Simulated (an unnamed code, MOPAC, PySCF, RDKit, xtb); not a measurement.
Noncovalent pair: H2 (SMILES [H][H]) (first 2 atoms) with C3H6O (SMILES CC(C)=O); geometry from B3LYP-D3(BJ)/def2-TZVP, rigid monomers moved along the line of their centres of mass till H2···O6 is 3.59 Å.
(charge 0, multiplicity 1):
```xyz
12

H     -0.348    -0.232    -0.370
H     -0.255    -0.432     0.342
C      0.641    -0.161     6.155
C      0.452     0.138     4.684
C      0.514     1.594     4.280
O      0.260    -0.742     3.877
H      1.633     0.168     6.477
H     -0.086     0.394     6.752
H      0.533    -1.228     6.336
H      0.416     1.690     3.202
H     -0.288     2.150     4.772
H      1.456     2.039     4.609
```

```tsv
level	interaction energy (kcal/mol)	cost
UFF	-0.16	-
GFN-FF	-0.16	-
AM1	0.00	-
PM3	-0.03	-
PM6	-0.02	-
PM7	-0.15	-
GFN1-xTB	-0.17	-
GFN2-xTB	-0.31	-
HF/STO-3G (no counterpoise)	-0.10	-
HF/3-21G (no counterpoise)	-0.28	-
HF/6-31G*	-0.16	-
HF/6-31G* (no counterpoise)	-0.29	-
HF/aug-cc-pVDZ	-0.24	-
PBE/def2-TZVPPD	-0.35	×1
PBE-D3(BJ)/def2-TZVPPD	-0.48	×1
PBE-D4/def2-TZVPPD	-0.53	×1
BP86/6-31G* (no counterpoise)	-0.19	-
r2SCAN/def2-TZVPPD	-0.25	×2
r2SCAN-D3(BJ)/def2-TZVPPD	-0.33	×2
r2SCAN-D4/def2-TZVPPD	-0.33	×2
B3LYP/3-21G (no counterpoise)	-0.28	-
B3LYP/6-31G*	-0.12	-
B3LYP/6-31G* (no counterpoise)	-0.31	-
B3LYP/6-311+G** (no counterpoise)	-0.17	-
B3LYP/def2-TZVPPD	-0.16	×1
B3LYP-D3(BJ)/def2-TZVPPD	-0.33	×1
B3LYP-D4/def2-TZVPPD	-0.40	×1
PBE0/def2-TZVPPD	-0.32	×1
PBE0-D3(BJ)/def2-TZVPPD	-0.46	×1
PBE0-D4/def2-TZVPPD	-0.49	×1
M06-2X/6-31G* (no counterpoise)	-0.48	-
wB97X-V/def2-TZVPPD	-0.40	×3
wB97M-V/def2-TZVPPD	-0.38	×3
MP2/6-31G*	-0.20	-
MP2/6-31G* (no counterpoise)	-0.39	-
MP2/aug-cc-pVDZ	-0.35	-
SCS-MP2/aug-cc-pVDZ	-0.31	-
CCSD/aug-cc-pVDZ	-0.34	-
CCSD(T)/aug-cc-pVDZ	-0.36	×10
```

The rows run from -0.53 (PBE-D4/def2-TZVPPD) to 0.00 kcal/mol (AM1). In aug-cc-pVDZ the value moves HF -0.24, MP2 -0.35, CCSD -0.34, CCSD(T) -0.36, a shift of -0.11 from HF to CCSD(T). The dispersion term adds -0.13 in PBE-D3(BJ), -0.18 in PBE-D4, -0.09 in r2SCAN-D3(BJ). The 6 functionals in def2-TZVPPD without D3 or D4 span 0.23, from wB97X-V to B3LYP.

Interaction energies are E(AB) − E(A) − E(B) at the monomers' geometry in the complex; basis-set methods are counterpoise corrected. Rows marked so take none. RDKit's UFF carries no charges.

Cores are frozen in the correlated methods. Rows in 3-21G, 6-311+G**, 6-31G*, STO-3G carry no dispersion term and start afresh at each structure (6-31G* with six Cartesian d functions). MP2/6-31G* freezes PySCF's default core. The state that AM1, PM3, PM6, PM7 reach isn't checked; PM7 holds dispersion and hydrogen-bond terms.

The values were computed with the unnamed code; MOPAC for AM1, PM3, PM6, PM7 (differences of heats of formation); PySCF for 3-21G rows, 6-311+G** rows, 6-31G* rows, STO-3G rows, the dispersion terms; RDKit for the force fields; xtb for the GFN methods.

Costs are rough ratios of core time to PBE/def2-TZVPPD (about 10 s over the structures, on one shared machine); a dash marks a level with no comparable run of its own.
